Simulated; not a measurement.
Reactions of C₂H₉N₃Si (`C=C[Si](N)(N)N`).

Program: an electronic-structure code. Geometries: PBE0-D4/def2-TZVP. ΔE: electronic, gas phase. CBS: MP2 limit from def2 TZ/QZ plus the TZ coupled-cluster correction, frozen cores. This one scheme is used for every species, atoms too. For atomizations the MP2-based limit and the directly extrapolated one differ by several kJ/mol either way, and by 10 to 25 for some Ge, Se and Sn compounds, so smaller differences from it don't rank the levels. No spin–orbit coupling; open shells (•) take unrestricted orbitals. Spin–orbit coupling would lower the free atoms: a little for C, Si. For Br outer-core shells are correlated without core-valence functions, so the limit isn't a true one: a few kJ/mol of doubt a bond, and 10 to 20 or more in all where bonds break to atoms. Scalar relativity is left out up to krypton. One conformer a species, not always the lowest.

```tsv
reaction	CCSD(T)/CBS(def2) (eV)
`C=C[Si](N)(N)N` → 2 C• + 9 H• + 3 N• + Si•	59.39
`C=C[Si](N)(N)N` + HBr → `N[Si](N)(N)Br` + `C=C`	-1.12
`C=C[Si](N)(N)N` + HCl → `C=C[Si](N)(N)Cl` + NH₃	?
`C=C[Si](N)(N)N` + H–F → `N[Si](N)(N)F` + `C=C`	-1.59
`C=C[Si](N)(N)N` + H₂O → `N[Si](N)(N)O` + `C=C`	-1.14
`C=C[Si](N)(N)N` + `[CH3][Al]([Cl])[Cl]` → `C=C[CH2][Al]([Cl])[Cl]` + `N[SiH](N)N`	?
`C=C[Si](N)(N)N` + H–F → `C=C[Si](N)(N)F` + NH₃	-1.01
`C=C[Si](N)(N)N` + `OCCO` → `C=COCCO` + `N[SiH](N)N`	?
`C=C[Si](N)(N)N` + H₂O → `C=C[Si](N)(N)O` + NH₃	-0.50
`C=C[Si](N)(N)N` + NH₃ → `N[Si](N)(N)N` + `C=C`	-0.57
```

(1) Fill in the missing values. (An estimate is asked.)

Largest T1 diagnostic: 0.012, for Si•.

Answers

(1) The calculation gave: `C=C[Si](N)(N)N` + HCl → `C=C[Si](N)(N)Cl` + NH₃: -0.55 eV; `C=C[Si](N)(N)N` + `[CH3][Al]([Cl])[Cl]` → `C=C[CH2][Al]([Cl])[Cl]` + `N[SiH](N)N`: +0.45 eV; `C=C[Si](N)(N)N` + `OCCO` → `C=COCCO` + `N[SiH](N)N`: +0.51 eV.

Wall-clock times of runs on species here (2 to 15 atoms): PBE0-D4/def2-TZVP relaxation (19 runs), 0.65 to 80 s each on 2 to 4 threads, plus one NVIDIA H100 GPU for 4 of the runs; PBE0-D4/def2-TZVP vibrational analysis (14 runs), 0.8 s to 5 min each on 2 to 4 threads. They ran on various AMD EPYC, Arm Neoverse and Intel Xeon processors (where recorded). Some hosts and some GPUs were shared, so the times are rough. The program was a development build.
